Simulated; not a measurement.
All-electron atom: K+ in [Ar] (the NIST ground configuration). Calculated with a radial shooting solver on a logarithmic mesh with Libxc functionals: non-relativistic Kohn-Sham, LDA (Slater exchange, VWN5 correlation), spin-polarised, spherical densities, point nucleus.

Normalised radial functions P(r) = r R(r), r in bohr:

r	2p	3p
0.003029	0.0019	0.0006
0.004555	0.0043	0.0014
0.006795	0.0093	0.0030
0.01022	0.0203	0.0066
0.01537	0.0438	0.0142
0.02293	0.0909	0.0293
0.03448	0.1849	0.0596
0.05184	0.3574	0.1148
0.07796	0.6417	0.2045
0.1163	1.0282	0.3212
0.1749	1.4360	0.4248
0.263	1.6316	0.4065
0.3924	1.4053	0.1521
0.5901	0.8210	-0.3377
0.8874	0.2790	-0.7905
1.334	0.0441	-0.8603
1.991	0.0025	-0.5603
2.994	0.0000	-0.2076
4.502	0.0000	-0.0365
6.716	0.0000	-0.0024
10.1	0.0000	0.0000

2p: eigenvalue -286.03 eV, 0 radial nodes, <r> = 0.352 bohr, 90 % of the charge inside 0.582 bohr. 3p: eigenvalue -24.990 eV, 1 radial node at r = 0.452 bohr, <r> = 1.43 bohr, 90 % of the charge inside 2.23 bohr.

Run time: the calculation behind this needed 0.17 s of wall time on one thread (processor not recorded).
